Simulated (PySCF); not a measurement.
This PySCF input asks for the NMR shieldings of `CC(C)[C@@H](C)[Si@H](F)Br`, C$_{5}$H$_{12}$BrFSi; the geometry comes from GFN2-xTB.

```python
import basis_set_exchange as bse
import numpy as np
from pyscf import gto, dft
from pyscf.prop import nmr

atoms = """
C    -1.537812   -1.407038   -0.141365
C    -0.892620   -0.044262   -0.388517
C    -1.268339    0.924654    0.729785
C     0.632111   -0.179420   -0.576801
C     1.216150    1.036722   -1.303446
Si    1.636073   -0.537580    0.995389
F     0.851905   -1.432612    2.076273
Br    2.131151    1.309432    2.093047
H    -2.619453   -1.304169   -0.087899
H    -1.193929   -1.841938    0.793621
H    -1.303589   -2.099163   -0.948649
H    -1.294398    0.350255   -1.331083
H    -0.786902    1.890739    0.596786
H    -2.344440    1.084700    0.738316
H    -0.986073    0.524431    1.702211
H     0.786549   -1.040673   -1.239513
H     1.114055    1.944840   -0.712692
H     0.703938    1.192256   -2.251505
H     2.275102    0.891624   -1.512937
H     2.875374   -1.252119    0.765945
"""
names = dict.fromkeys(["C", "Si", "F", "Br", "H"], "pcSseg-1")
basis = {el: gto.basis.parse(bse.get_basis(n, elements=[el], fmt="nwchem")) for el, n in names.items()}
mol = gto.M(atom=atoms, basis=basis, charge=0, verbose=0)
mf = dft.RKS(mol, xc="PBE0")
mf.grids.level = 2
mf.grids.alignment = dft.numint.BLKSIZE   # the property module wants whole blocks of grid points
mf.conv_tol = 1e-9
mf.kernel()

calc = nmr.RKS(mf)   # GIAO
C = mf.mo_coeff
Co = C[:, mf.mo_occ > 0]
resp = mf.gen_response(singlet=True, hermi=2)
def vind(x):   # induced exchange potential for any number of trial vectors
    d = np.einsum("pi,xij,qj->xpq", C, 2 * x.reshape(-1, C.shape[1], Co.shape[1]), Co, optimize=True)
    return np.einsum("xpq,pi,qj->xij", resp(d - d.transpose(0, 2, 1)), C, Co, optimize=True).ravel()
mo1, _ = nmr.rhf.solve_mo1(calc, with_cphf=vind)
sigma = calc.kernel(mo1)
for i, s in enumerate(sigma):   # ppm
    print("%2d %-2s %9.2f" % (i, mol.atom_pure_symbol(i), np.trace(s) / 3))
```

Question: What does it print?

Answer: 
```
 0 C     160.57
 1 C     147.65
 2 C     164.77
 3 C     151.18
 4 C     170.27
 5 Si    319.60
 6 F     331.00
 7 Br   2549.40
 8 H      30.57
 9 H      30.16
10 H      30.66
11 H      30.15
12 H      30.06
13 H      30.60
14 H      30.67
15 H      30.35
16 H      30.17
17 H      30.72
18 H      30.73
19 H      25.95
```

These numbers come from an equivalent density-fitted implementation of the same equations, which agrees with the script to about 0.01 ppm for H and up to a few tenths of a ppm for heavy atoms, so last digits may differ.

Relativistic effects, spin–orbit coupling among them, are left out; they matter for Br and for the light atoms bonded to it.

Size and cost of the density-fitted run: 227 basis functions, 100 s wall time on 1 thread of an Arm Neoverse N1, shared host; peak memory 1.1 GiB.
